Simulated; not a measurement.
Isolated molecules relaxed with PBE0-D4/def2-TZVP; ΔE leaves out vibrations. CCSD(T)/CBS adds triple-zeta CCSD(T) − MP2 to the extrapolated MP2 energy (def2 sets, frozen cores). Double bonds are as drawn, so ΔE can hold a change between cis and trans. Functionals use def2-TZVPP. B3LYP here is the variant with VWN-RPA as its local correlation; programs differ in this. One conformer a species, not always the lowest.

Consider the isomerisation: `C=C/C(Cl)=N/[SiH3]` → `C=N/C([SiH3])=C\Cl`.

```tsv
level	ΔE (kJ/mol)	difference from CCSD(T)/CBS
PBE-D4	99.2	-4.9
r2SCAN-D4	110.0	5.9
ωB97X-V	99.6	-4.5
B3LYP	106.5	2.4
MP2/def2-TZVPP	107.6	3.5
CCSD/def2-TZVPP	101.3	-2.8
HF/def2-QZVPP	109.0	4.9
MP2/def2-QZVPP	108.6	4.5
SCS-MP2/def2-QZVPP	105.9	1.8
HF/CBS(def2)	109.0	4.9
CCSD(T)/CBS	104.1	0
```

Largest T1 diagnostic among the species: 0.013.

CCSD(T)/CBS has its own doubt, a few kJ/mol and more with outer-core shells, so smaller differences from it don't rank the levels.

Wall-clock times of runs on species here (12 atoms): PBE-D4/def2-TZVPP single point (2 runs), 3.5 s each; CCSD(T)/def2-TZVPP single point (2 runs), 3.6 to 6 min each. They ran on 4 threads of Arm Neoverse V1 or Intel Xeon Platinum 8259CL. The hosts were shared, and the program was a development build.
